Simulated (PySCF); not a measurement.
Molecular orbitals of TeAt⁺

PBE at R = 2.679 Å; basis Te cc-pVDZ-PP with ECP28, At cc-pVDZ-PP with ECP60; scalar-relativistic core potentials; PySCF 2.14. State: ³Σ⁻ (triplet), unpaired electrons π ↑↑. Only the outer orbitals are listed, counted within each symmetry, core potentials removing the inner ones.

```tsv
spin	orbital	occ.	ε (eV)	on Te (%)	main shells (%)
α	7σ	1	-26.24	10	89 At s
α	8σ	1	-22.18	87	87 Te s, 9 At s
α	9σ	1	-14.97	49	49 At p, 44 Te p
α	5π	1	-13.57	47	52 At p, 47 Te p
α	5π	1	-13.57	47	52 At p, 47 Te p
α	6π	1	-11.83	53	52 Te p, 47 At p
α	6π	1	-11.83	53	52 Te p, 47 At p
α	10σ	0	-9.35	54	52 Te p, 44 At p
α	11σ	0	-0.75	69	30 Te s, 26 Te d, 20 At d
α	7π	0	0.06	59	58 Te d, 39 At d
β	7σ	1	-25.93	9	90 At s
β	8σ	1	-21.25	87	87 Te s
β	9σ	1	-14.59	47	51 At p, 41 Te p
β	5π	1	-12.89	27	72 At p, 26 Te p
β	5π	1	-12.89	27	72 At p, 26 Te p
β	6π	0	-10.79	73	73 Te p, 27 At p
β	6π	0	-10.79	73	73 Te p, 27 At p
β	10σ	0	-8.92	57	55 Te p, 41 At p
```

Problem. Which are the highest filled and the lowest empty level, where do they sit, and how wide is the gap?

Solution. Highest filled α 6π at -11.83 eV (in %: 52 Te p, 47 At p); lowest empty β 6π at -10.79 eV (in %: 73 Te p, 27 At p); the gap at PBE is 1.04 eV. Both belong to one degenerate shell, split only by its one-sided filling, so this is no excitation gap.

| Quantity | Value |
| --- | --- |
| bond order (Mayer) | 1.82 |
| ⟨S²⟩ | 2.002 |
| charge on Te (Mulliken, basis-dependent) | 0.56 |
| charge on Te (Löwdin, basis-dependent) | 0.53 |
| dipole moment (positive dipole points towards At; it is taken about the centre of mass and depends on that origin) | -1.84 D |
| polarisability along the bond | 103.5 bohr³ |
| polarisability across the bond | 32.5 bohr³ |

Spin–orbit coupling is left out, which matters for elements this heavy, above all for dissociation energies. The state was picked by a PBE0 search and need not be the measured ground state.
